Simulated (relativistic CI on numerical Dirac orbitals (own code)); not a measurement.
What each ingredient does to the levels of Fm⁹¹⁺

Base calculation: Dirac-Coulomb-Breit CI, KLI orbitals optimised for each configuration, a model potential for QED, unscaled Slater integrals.

Configurations in the expansion (outside the closed core 1s2): 2s2 2p5, 2s 2p6, 2s2 2p4 3s, 2s2 2p4 3p, 2s2 2p4 3d, 2p6 3s, 2p6 3p, 2p6 3d, 2s 2p5 3s, 2s 2p5 3p, 2s 2p5 3d, 2s2 2p4 4s, 2s2 2p4 4p, 2s2 2p4 4d, 2s2 2p4 4f, 2s2 2p3 3s2, 2s2 2p3 3s 3p, 2s2 2p4 5s, 2s2 2p3 3s 3d, 2s2 2p4 5p, 2s2 2p3 3p2, 2s2 2p4 5d, 2s2 2p4 5f, 2s2 2p4 5g, 2s2 2p3 3p 3d, 2s 2p5 4s, 2s 2p4 3s2, 2s2 2p3 3d2, 2s 2p5 4p, 2s 2p5 4d, 2s 2p5 4f, 2s 2p4 3s 3p, 2s 2p4 3s 3d, 2s 2p4 3p2, 2s 2p4 3p 3d, 2s 2p5 5s. Levels of other configurations are missing.

Variants: (1) valence Slater integrals scaled by 0.9; (2) QED terms removed; (3) only the first 3 configurations. Shifts of the energy above 2s2 2p5 2P°_3/2, in eV, for the lowest level and the first level of each name with at least 55 % of one term (blank where a level changes its place among those of its configuration and J or its character, or is not in the variant):

```csv
Level,Base,Δ(1),Δ(2),Δ(3)
2s2 2p5 2P°_3/2,0.0,0.0,0.0,0.0
2s2 2p5 2P°_1/2,5969.8,+0.4,+1.8,-1.5
2s 2p6 2S_1/2,6760.6,+0.2,+51.4,-0.4
2s2 2p4 3s 4P_5/2,15233.9,+1.6,-5.2,-0.7
2s2 2p4 3s 2P_3/2,15251.4,0.0,-5.3,-0.7
2s2 2p4 3s 2S_1/2,15338.9,-6.4,-5.2,+0.9
2s2 2p4 3p 2P°_1/2,15559.3,-4.7,+9.1,
2s2 2p4 3p 4D°_7/2,17167.7,+1.7,+9.0,
2s2 2p4 3d 2D_3/2,17483.4,-6.3,+13.0,
2s2 2p4 3d 4F_9/2,17734.4,+2.1,+12.2,
2s2 2p4 3d 2P_1/2,17757.0,+0.5,+12.2,
2s2 2p4 3s 4P_3/2,21238.7,+3.5,-3.2,-1.0
2s2 2p4 3s 2P_1/2,21253.4,+2.0,-3.3,-1.3
2s2 2p4 3s 2D_5/2,21254.5,-0.3,-3.3,-1.4
```

At this charge energies of transitions that change n are usually good to better than 1 %, and those within a shell (Δn = 0) to a few per cent.

Ionisation energy from the two ground configurations alone: base 30801 eV; QED terms removed 30814 eV. The NIST ASD value (theoretical) is 30800 eV.

LS names give the leading component of a level, which can be under half, so a name can repeat, a term be missing and a line seem to break the LS rules.

Timing: 4 timed runs behind this needed 0.08 to 3.2 s of wall time each, on one thread (processor not recorded).
